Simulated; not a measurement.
Ligand exchange: B(CH3)(NH2)2 + Zn(NH2)2 → B(NH2)3 + Zn(CH3)(NH2)

Species: B(CH3)(NH2)2, singlet; Zn(NH2)2, singlet; B(NH2)3, singlet; Zn(CH3)(NH2), singlet. The partners trade CH3 for NH2: B–CH3 and Zn–NH2 bonds give way to B–NH2 and Zn–CH3.

Shapes, held fixed at every level: PBE0-D4/def2-TZVP. Programs: an electronic-structure code. Electronic energies: no zero-point or thermal term.

| level | kind | ΔE (kJ/mol) | core time (sum over the molecules) |
| --- | --- | --- | --- |
| HF/def2-SVP | Hartree–Fock | -55.1 | – |
| HF/def2-TZVPP | Hartree–Fock | -44.5 | – |
| r2SCAN-D4/def2-TZVPP | meta-GGA | -39.0 | 41 s |
| B3LYP-D4/def2-TZVPP | global hybrid | -40.3 | 37 s |
| BHLYP-D4/def2-TZVPP | global hybrid | -43.2 | 25 s |
| r2SCAN0-D4/def2-TZVPP | global hybrid | -42.1 | 40 s |
| wB97M-V/def2-TZVPP | range-separated hybrid | -41.3 | 91 s |

wB97M-V/def2-TZVPP gives ΔE = -41.3 kJ/mol; the levels span -55.1 to -39.0. The median of the levels is -42.1. No measured value is set beside it here. Relativity is left out for Zn unless named. Core time is wall time times threads, on shared x86 and Arm servers, and rough.

Timing: 30 timed runs behind this (inputs of 7 to 11 atoms) took 1.2 s to 2.3 min of wall time each (median 4.1 s), on 2 to 4 threads of AMD EPYC 7R13 or Arm Neoverse V2 (where recorded), plus one NVIDIA H100 GPU for 2 of the runs. Some hosts and some GPUs were shared, and the program was a development build.
